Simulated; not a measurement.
The numbers below are computed, except where a source is named.
The thorium ion Th11+, 79 electrons, occupied as [Xe] 4f14 5d10 6s1. Level of theory: Dirac Kohn-Sham, relativistic LDA (MacDonald-Vosko exchange, VWN5 correlation), spin-unpolarised, spherical densities, finite nucleus; Fermi nuclear charge, rms radius 5.7848 fm (a radial shooting solver on a logarithmic mesh with Libxc functionals).

Unscreened Slater integrals over Kohn-Sham orbitals (eV). Large and small components are both included.

| integral | value |
|---|---|
| F0(6s1/2,6s1/2) | 17.605 |
| F0(6s1/2,5d5/2) | 20.266 |
| G2(6s1/2,5d5/2) | 3.8647 |
| F0(6s1/2,5d3/2) | 20.390 |
| G2(6s1/2,5d3/2) | 3.5428 |
| F0(6s1/2,5p3/2) | 20.841 |
| G1(6s1/2,5p3/2) | 2.2463 |
| F0(5d5/2,5d5/2) | 26.726 |
| F2(5d5/2,5d5/2) | 14.250 |
| F4(5d5/2,5d5/2) | 9.7371 |
| F0(5d5/2,5d3/2) | 27.083 |
| F2(5d5/2,5d3/2) | 14.417 |
| G2(5d5/2,5d3/2) | 14.378 |
| G4(5d5/2,5d3/2) | 9.8258 |
| F0(5d5/2,5p3/2) | 28.390 |
| F2(5d5/2,5p3/2) | 14.973 |
| G1(5d5/2,5p3/2) | 18.809 |
| G3(5d5/2,5p3/2) | 11.891 |
| F0(5d3/2,5d3/2) | 27.461 |
| F2(5d3/2,5d3/2) | 14.620 |
| F0(5d3/2,5p3/2) | 28.842 |
| F2(5d3/2,5p3/2) | 15.304 |
| G1(5d3/2,5p3/2) | 19.391 |
| G3(5d3/2,5p3/2) | 12.268 |
| F0(5p3/2,5p3/2) | 30.508 |
| F2(5p3/2,5p3/2) | 16.479 |

Time and hardware: the calculation behind this took 0.16 s of wall time on one thread (processor not recorded).
